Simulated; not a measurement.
Initial-state core-level shifts of neutral radium when its valence configuration changes from [Rn] 7s2. All-electron calculation, scalar-relativistic Kohn-Sham, PBEsol, spin-polarised, spherical densities, point nucleus; open shells are filled with parallel spins first (spin-orbit coupling, left out, can overturn this in heavy ions). Program: a radial shooting solver on a logarithmic mesh with Libxc functionals. Shifts are changes of the shell-averaged eigenvalues in eV (positive: less bound).

valence              1s      3p      4f      5s
7s1 7p1          -1.242  -1.245  -1.245  -1.243
6d0.5 7s1.5      +0.279  +0.294  +0.293  +0.294
5f0.5 7s1 7p0.5  -2.680  -2.679  -2.677  -2.673
5f2              -3.216  -3.064  -3.050  -3.017
5f1 7s1          -3.035  -3.004  -3.000  -2.989
6d1 7s1          +0.602  +0.632  +0.631  +0.632
5f1 7p1          -3.005  -2.934  -2.927  -2.907
5f0.5 7s0.5 7p1  -3.012  -3.003  -3.001  -2.993

Time and hardware: 9 timed runs behind this needed 0.68 to 1.8 s of wall time each (median 0.88 s), on one thread (processor not recorded).
